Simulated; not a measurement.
Reactions of CH7ClGeO2Si (`C[O][GeH]([Cl])[O][SiH3]`).

Program: an electronic-structure code. Geometries: PBE0-D4/def2-TZVP. ΔE: electronic, gas phase. CCSD(T)/CBS adds triple-zeta CCSD(T) − MP2 to the extrapolated MP2 energy (def2 sets, frozen cores). This one scheme is used for every species. Functionals use def2-TZVPP. def2 core potentials past Kr. For Ge, Sc, Se, Sn outer-core shells are correlated without core-valence functions, which leaves a few kJ/mol of doubt a bond. Scalar relativity is left out up to krypton. One conformer a species, not always the lowest. Close contacts that the SMILES don't draw, and that count in the energies: Se···Al 2.72 Å in `[OH][AlH][CH2][SeH]`.

```
                                                                                                       reaction  PBE0-D4 (kcal/mol)  HF/CBS(def2) (kcal/mol)  CCSD(T)/CBS(def2) (kcal/mol)
          `C[O][GeH]([Cl])[O][SiH3]` + `[OH][AlH][CH2][SeH]` → `C[O][GeH]([Cl])[SeH]` + `[OH][AlH][CH2]O[SiH3]`                15.1                     21.0                          18.6
                    `C[O][GeH]([Cl])[O][SiH3]` + `F[Si](F)(S)Cl` → `[F][GeH]([Cl])[O][SiH3]` + `CO[Si](F)(S)Cl`                 1.2                     -0.2                           2.1
                                        `C[O][GeH]([Cl])[O][SiH3]` + `CSP` → `C[O][GeH]([Cl])[S]C` + `[SiH3]OP`                 6.1                      6.3                           6.3
               `C[O][GeH]([Cl])[O][SiH3]` + `C=C[Si](N)(O)Cl` → `C=C[Si](N)(Cl)O[SiH3]` + `C[O][GeH]([OH])[Cl]`                -1.6                     -2.2                          -1.4
                         `C[O][GeH]([Cl])[O][SiH3]` + `S[SiH]1CO1` → `[SiH3]S[SiH]1CO1` + `C[O][GeH]([OH])[Cl]`                 6.9                     14.3                           9.6
`C[O][GeH]([Cl])[O][SiH3]` + `C[O][Sc]([Cl])[O][SiH3]` → `C[O][GeH]([Cl])[O]C` + `[SiH3][O][Sc]([Cl])[O][SiH3]`                 0.2                     -0.9                          -0.5
                           `C[O][GeH]([Cl])[O][SiH3]` + `OC(O)(O)F` → `OC(O)(F)O[SiH3]` + `C[O][GeH]([OH])[Cl]`                 3.7                      4.2                           3.8
                                                 `C[O][GeH]([Cl])[O][SiH3]` + H₂ → `C[O][GeH2][Cl]` + `O[SiH3]`                10.8                      9.5                          12.8
                        `C[O][GeH]([Cl])[O][SiH3]` + `[F][Sn][SH]` → `C[O][GeH]([SH])[Cl]` + `[F][Sn][O][SiH3]`                 3.2                      5.2                           2.4
                                            `C[O][GeH]([Cl])[O][SiH3]` + H–F → `C[O][GeH]([F])[Cl]` + `O[SiH3]`                -1.2                     -3.9                           0.4
```

Largest T1 diagnostic: 0.016, for `[F][Sn][SH]`.

Wall times of runs on species here (2 to 15 atoms): PBE0-D4/def2-TZVPP single point (28 runs), 0.05 to 26 s each on 2 to 4 threads, plus one NVIDIA H100 GPU for 8 of the runs; CCSD(T)/def2-TZVPP single point (28 runs), 0.1 s to 4.2 min each on 2 to 4 threads, plus one NVIDIA H100 GPU for 11 of the runs; PBE0-D4/def2-TZVP relaxation (27 runs), 0.15 s to 2.7 min each on 2 to 4 threads, plus one NVIDIA H100 GPU for 10 of the runs; PBE0-D4/def2-TZVP vibrational analysis (16 runs), 0.15 s to 4.3 min each on 2 to 4 threads, plus one NVIDIA H100 GPU for 2 of the runs. They ran on various AMD EPYC, Arm Neoverse and Intel Xeon processors (where recorded). Some hosts and some GPUs were shared, so the times are rough. The program was a development build.
